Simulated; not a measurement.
Q: The mean radii <r> (bohr) of the occupied orbitals of an atom or ion are listed with their occupations. Calculated with a radial shooting solver on a logarithmic mesh with Libxc functionals: scalar-relativistic Kohn-Sham, SCAN, spin-unpolarised, spherical densities, finite nucleus; meta-GGA in the generalised Kohn-Sham scheme; Fermi nuclear charge, rms radius of each element as measured or else 0.836 A^(1/3) + 0.57 fm.

orbital  occ.      <r>
1s          2  0.01030
2s          2  0.04224
2p          1  0.04142

Name the element and its charge.

A: Z = 109, meitnerium, charge +104: Mt104+ in [He] 2s2 2p1. The 1s radius gives Z: for a bare nucleus <r> = (2 gamma + 1)/(2Z) with gamma = sqrt(1 - (Z/c)^2), 0.01015 bohr for Z = 109, and screening makes it slightly larger (0.01030 here). The occupations add up to 5, and the charge is Z minus that.

Run time: the run behind this needed 0.05 s on one thread of Arm Neoverse V2. The host was shared with other jobs, which can slow a run.
